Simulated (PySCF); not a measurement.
# Group charges in `CN[Si@@H](C#N)[SiH2]N`

Compound: C2H9N3Si2.
Numbering: `[CH3:1][NH:2][Si@@H:3]([C:4]#[N:5])[SiH2:6][NH2:7]` (hydrogens: H8, H9, H10 on C1; H11 on N2; H12 on Si3; H13, H14 on Si6; H15, H16 on N7)

Structure used (GFN2-xTB), in Å, numbered top down from 1:
```
atom  x, y, z in Å
C1    -1.7740   -0.5204   -1.0375
N2    -1.7200    0.4856   -0.0018
Si3   -0.3272    0.8268    0.9468
C4    -0.0500   -0.4632    2.2955
N5     0.1712   -1.2978    3.0521
Si6    1.5748    0.8530   -0.3552
N7     2.0044   -0.7990   -0.6091
H8    -2.0571   -1.5045   -0.6478
H9    -0.7928   -0.6068   -1.5002
H10   -2.4986   -0.2312   -1.8017
H11   -2.6299    0.6467    0.4050
H12   -0.7190    2.0189    1.7086
H13    2.6227    1.6745    0.2818
H14    1.4094    1.3793   -1.7146
H15    1.9904   -1.4375    0.1710
H16    2.7882   -1.0153   -1.2043
```

Atomic charges (e) from the PBE0/pcSseg-1 density (PySCF):

```tsv
atom	Mulliken	IAO	Hirshfeld	ESP-fitted
C1	-0.1098	-0.2989	-0.0671	-0.1188
N2	-0.6787	-0.6572	-0.2382	-0.5361
Si3	+0.6522	+0.7223	+0.3369	+0.1124
C4	-0.2266	-0.1822	-0.0448	+0.3138
N5	-0.2164	-0.2146	-0.2143	-0.4545
Si6	+0.4407	+0.6135	+0.2933	+0.6028
N7	-0.6415	-0.8383	-0.3123	-0.9901
H8	+0.1135	+0.1300	+0.0380	+0.0892
H9	+0.1394	+0.1494	+0.0409	+0.0961
H10	+0.1171	+0.1437	+0.0445	+0.0755
H11	+0.2060	+0.2620	+0.1213	+0.3386
H12	-0.0541	-0.1021	-0.0692	-0.0448
H13	-0.0841	-0.1449	-0.0909	-0.1591
H14	-0.0638	-0.1144	-0.0749	-0.0906
H15	+0.2074	+0.2665	+0.1138	+0.3760
H16	+0.1987	+0.2652	+0.1226	+0.3897
```

Question: Cut each of the bonds C1–N2, N2–Si3, C4–Si3, Si6–Si3 and N7–Si6 in turn and sum the charges on the side of the atom named first.

Answer: In e; the other side holds the opposite charge:

```json
{"bond cut": "C1–N2", "piece": "CH3", "atoms": "4", "Mulliken": "+0.260", "IAO": "+0.124", "Hirshfeld": "+0.056", "ESP-fitted": "+0.142"}
{"bond cut": "N2–Si3", "piece": "CH4N", "atoms": "6", "Mulliken": "-0.212", "IAO": "-0.271", "Hirshfeld": "-0.061", "ESP-fitted": "-0.056"}
{"bond cut": "C4–Si3", "piece": "CN", "atoms": "2", "Mulliken": "-0.443", "IAO": "-0.397", "Hirshfeld": "-0.259", "ESP-fitted": "-0.141"}
{"bond cut": "Si6–Si3", "piece": "SiNH4", "atoms": "6", "Mulliken": "+0.057", "IAO": "+0.048", "Hirshfeld": "+0.052", "ESP-fitted": "+0.129"}
{"bond cut": "N7–Si6", "piece": "NH2", "atoms": "3", "Mulliken": "-0.235", "IAO": "-0.307", "Hirshfeld": "-0.076", "ESP-fitted": "-0.224"}
```

Extremes among these pieces. Mulliken: lowest CN at C4, highest CH3 at C1; IAO: lowest CN at C4, highest CH3 at C1; Hirshfeld: lowest CN at C4, highest CH3 at C1; ESP-fitted: lowest NH2 at N7, highest CH3 at C1.

Question: Do the schemes agree better on the pieces than on the single atoms at the cuts?

Answer: The spread between schemes averages 0.207 e for the pieces and 0.442 e for the atoms named first; it is smaller for the piece at 5 of the 5 cuts. On average they agree better on the pieces.

Isolated species at its GFN2-xTB geometry (one conformer only).

Cost: the PBE0/pcSseg-1 NMR shielding run behind this (16 atoms in its input) needed 25 s on one thread of Arm Neoverse V1, with a peak memory of 0.81 GiB. The host was shared with other jobs.
